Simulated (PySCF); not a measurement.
C₅H₇F, SMILES C#CC[C@@H](C)F.

The structure is a stationary point at PBE0-D3(BJ)/def2-SVP. The structure was generated by enumeration; whether it is a known compound was not checked. One conformer was computed; it need not be the lowest.

Two levels are set side by side: TDA-PBE/def2-SVPD (PySCF) and TDA-ωB97X/def2-SVPD (PySCF). Vertical, same geometry. The lowest singlet is HOMO→LUMO 96 % with PBE and HOMO→LUMO+1 24 %, HOMO→LUMO+4 23 %, HOMO→LUMO 19 %, HOMO−1→LUMO+2 12 % with the other functional; states are paired by order. Differences are taken from unrounded values.

```tsv
quantity	TDA-ωB97X
lowest singlet excitation (eV)	6.57
lowest triplet excitation (TDA) (eV)	5.45
```

Problem. What does TDA-PBE give, and how far is it from TDA-ωB97X? (The exact figures need the calculation; the answer reports its results.)

Solution. 
```csv
quantity,TDA-PBE,TDA-PBE minus TDA-ωB97X
lowest singlet excitation (eV),6.26,-0.31
lowest triplet excitation (TDA) (eV),5.32,-0.13
```

Functionals without exact exchange tend to place singlet excitations lower, as here. Differences between two approximate levels are no errors against the true value.

Rough cost on one machine, each run with all the roots and properties that it gave: TDA-ωB97X against TDA-PBE about 5 times.
